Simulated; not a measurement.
`CB(F)[SiH3]` + `CCO` → `CCOB(C)F` + SiH₄  (cleavage of the B–Si bond)

Isolated molecules relaxed with PBE0-D4/def2-TZVP; ΔE leaves out vibrations. CCSD(T)/CBS is the MP2 limit (def2-TZVPP, def2-QZVPP) plus CCSD(T) − MP2 in def2-TZVPP, frozen cores. This one scheme is used for every species. Functionals use def2-TZVPP. B3LYP here is the variant with VWN-RPA as its local correlation; programs differ in this. One conformer a species, not always the lowest.

```csv
level,ΔE (kJ/mol)
ωB97M-V,-183.8
PBE0,-169.9
B3LYP,-179.9
CCSD(T)/def2-TZVPP,-183.7
MP2/def2-QZVPP,-186.9
SCS-MP2/def2-QZVPP,-187.1
HF/CBS(def2),-196.5
MP2/CBS(def2),-185.3
```

(1) What does CCSD(T)/CBS give? (Estimate.)

Largest T1 diagnostic among the species: 0.013.

Answers

(1) The calculation gave: -180.4 kJ/mol. The listed levels differ from it by -3.4, 10.5, 0.5, -3.3, -6.5, -6.7, -16.1, -4.9 kJ/mol.

From PBE to PBE0 (25 % exact exchange), in def2-TZVPP and without D4, ΔE moves by −6.6 kJ/mol. In def2-TZVPP, CCSD(T) changes the Hartree–Fock value by +12.4 kJ/mol (the triples alone add +1.0 kJ/mol) and MP2 changes it by +7.5 kJ/mol.

CCSD(T)/CBS has its own doubt, a few kJ/mol and more with outer-core shells, so smaller differences from it don't rank the levels.

Wall times of runs on species here (5 to 14 atoms): PBE0-D4/def2-TZVPP single point (4 runs), 0.45 to 3.4 s each on 2 threads, plus one NVIDIA H100 GPU for one of the runs; PBE0-D4/def2-TZVP vibrational analysis (3 runs), 9 s to 2.4 min each on 2 threads. The processor was AMD EPYC 7R13 (where recorded). Some hosts and some GPUs were shared, and the program was a development build.
